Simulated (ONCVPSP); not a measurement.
## Pseudopotential generation for Cr: ONCV, PBEsol, scalar-relativistic.

ONCVPSP 4.0.1 input, shortened (lines: element, Z, core and valence counts, functional; n l f; lmax; l rc ep ncon nbas qcut; lloc lpopt rc5 dvloc0; l nproj debl; icmod fcfact rcfact), PBEsol, scalar-relativistic:

```
  Cr 24.00    3    5  -116133      upf
    1    0    2.00
    2    0    2.00
    2    1    6.00
    3    0    2.00
    3    1    6.00
    3    2    5.00
    4    0    0.50
    4    1    0.50
    2
    0    1.65    0.00    4    8    9.50
    1    1.65    0.00    4    8    6.90
    2    1.20    0.00    5    9   13.90
    4    3    0.95    6.00
    0    2    1.90
    1    2    1.10
    2    3    3.60
    3    2.25    1.00
```

Calculated quality:

```
Cutoffs needed             : 70 Ha and 81 Ha (the cutoffs (Ha) at which the residual kinetic energy of the hardest occupied pseudo-wave falls to 1 and 0.1 mHa per electron)
Ghost test                 : no bound ghost flagged; no localised positive-energy state flagged
Configuration tests        : 1 of 4 tests not solved or not reliable
rms error of d²Exc/dni dnj : 1.82 mHa without and 1.07 mHa with the model core
```

Generation and tests took about 4.6 s on one core of a shared server CPU.
